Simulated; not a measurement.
Xe3+, configuration [Kr] 4d10 5s1 5p3 5d1 (not the ground configuration).

Calculated with a radial shooting solver on a logarithmic mesh with Libxc functionals: scalar-relativistic Kohn-Sham, r2SCAN, spin-polarised, spherical densities, finite nucleus; open shells are filled with parallel spins first (spin-orbit coupling, left out, can overturn this in heavy ions); meta-GGA in the generalised Kohn-Sham scheme; Fermi nuclear charge, rms radius 4.7859 fm.

Energy parts (Ry):
part                        energy
total                 -14889.37801
kinetic                15657.87688
electron-nucleus      -35898.46134
Hartree                 5723.53790
exchange-correlation    -372.33146

Orbitals (lengths in bohr, moments of r in powers of bohr; r(90%) holds 90 % of the orbital's charge):
orbital	occ.	eigenvalue (Ry)	<r^2>	<1/r>	r(90%)	<r^4>
1s up	1	-2533.455	0.0009642	58.10	0.0480	2.439e-06
1s down	1	-2533.432	0.0009642	58.10	0.0480	2.438e-06
2s up	1	-397.9018	0.01549	13.35	0.177	0.0004124
2s down	1	-397.8928	0.01549	13.35	0.177	0.0004124
2p up	3	-357.0932	0.01229	12.73	0.163	0.0002993
2p down	3	-357.0757	0.01229	12.73	0.163	0.0002993
3s up	1	-84.08773	0.1069	4.808	0.449	0.01736
3s down	1	-84.07285	0.1068	4.807	0.449	0.01735
3p up	3	-70.82390	0.1071	4.561	0.456	0.01826
3p down	3	-70.80466	0.1071	4.561	0.456	0.01825
3d up	5	-51.18123	0.09326	4.311	0.440	0.01585
3d down	5	-51.15971	0.09323	4.311	0.440	0.01583
4s up	1	-17.61391	0.5797	1.947	1.03	0.4926
4s down	1	-17.56242	0.5804	1.943	1.03	0.4916
4p up	3	-13.38571	0.6648	1.789	1.11	0.6699
4p down	3	-13.33699	0.6626	1.788	1.11	0.6592
4d up	5	-7.20024	0.8909	1.515	1.33	1.337
4d down	5	-7.12718	0.8663	1.527	1.30	1.231
4f up	0	-1.33101	4.090	0.7695	3.08	38.03
5s up	1	-4.06752	3.378	0.7498	2.48	16.35
5s down	0	-3.54251	3.307	0.7707	2.46	16.00
5p up	3	-3.03729	4.335	0.6563	2.82	27.28
5p down	0	-2.52013	4.517	0.6498	2.90	30.58
5d up	1	-1.65831	7.594	0.4982	3.79	87.29
6s up	0	-1.38603	15.17	0.3542	5.20	319.7

The highest occupied level is 5d up at -22.562 eV. The configuration is held as typed, so some empty levels lie below it. The electron density at the nucleus is 2.804e+05 e/bohr^3 (large components only). The density falls to 0.001 e/bohr^3 at r = 3.90 bohr.

Run on one thread of a shared host, so times are rough (Arm Neoverse V2): 0.19 s of CPU time, 0.19 s wall, 11 iterations on 2259 mesh points.
